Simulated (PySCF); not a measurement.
Compound: C5H5N2O (doublet state).
Structure used (GFN2-xTB), in Å, numbered top down from 1:
```xyz
13
C5H5N2O angstrom
N     -4.2009    0.6012    0.2016
C     -3.0831    0.4271    0.0099
C     -1.7210    0.2144   -0.2549
C     -0.8362    0.1147    0.7458
O      0.4826   -0.0851    0.6755
C      1.0822   -0.2176   -0.6247
C      2.5268   -0.4291   -0.5099
N      3.4193   -0.5353    0.3029
H     -1.4557    0.1399   -1.2995
H     -1.1513    0.1961    1.7796
H      0.9046    0.6925   -1.2121
H      0.6410   -1.0719   -1.1541
H      3.3874   -0.4967    1.3222
```

The hyperfine couplings belong to this conformer and change with its torsions.

The species is `[H]/N=[C]\CO/C=C/C#N` [radical].

Computed, not measured: UKS B3LYP, pcH-1 on C H N O, non-relativistic, mean-field spin-orbit, GIAO (PySCF). Isolated species at its GFN2-xTB geometry (one conformer only). The geometry wasn't refined by DFT: couplings that depend on bond lengths, twists or pyramidal angles can differ widely from those at the functional's own minimum. No stability test was run, so a lower SCF solution isn't excluded.

(1) The isotropic 13C couplings are +415.5, +174.7, +10.0 MHz. Assign them to C4; C6; C7.

(2) Match the computed a_iso(1H) values +229.1, +7.2, -3.1, +0.6 MHz (means over equivalent nuclei) with the sites H9; H10; H11/H12; H13.

Results:

(1) 
| site | a_iso (MHz) | ρ(0) (bohr⁻³) | position | distance from C7 (Å) | spin population | largest \|T\| (MHz) |
| --- | --- | --- | --- | --- | --- | --- |
| C4 | +10.0 | +0.0089 | 3 bonds from C7 | 3.63 | +0.01 | 2.7 |
| C6 | +174.7 | +0.1554 | 1 bond from C7 | 1.46 | +0.02 | 15.4 |
| C7 | +415.5 | +0.3696 | largest spin population | 0.00 | +0.67 | 98.9 |

(2) 
```
   site  a_iso (MHz)  ρ(0) (bohr⁻³)                                         position  distance from C7 (Å)  bound to  spin population there  largest |T| (MHz)
     H9         +0.6        +0.0001                                  5 bonds from C7                  4.10        C3                   0.00                2.0
    H10         +7.2        +0.0016                                  4 bonds from C7                  4.38        C4                  +0.01                2.0
H11/H12         -3.1        -0.0007                                  2 bonds from C7                  2.09        C6                  +0.02               12.3
    H13       +229.1        +0.0512  2 bonds from C7, on N8 of spin population +0.18                  2.03        N8                  +0.18               16.9
```

ρ(0) is the spin density at the nucleus and T the dipolar tensor; entries for several nuclei are means. The largest Mulliken spin populations are on C7 (+0.67), N8 (+0.18) and H13 (+0.10).

Cost: the PySCF run behind this (13 atoms in its input) took 47 s on one thread of Arm Neoverse V2, with a peak memory of 0.89 GiB. The host was shared with other jobs.
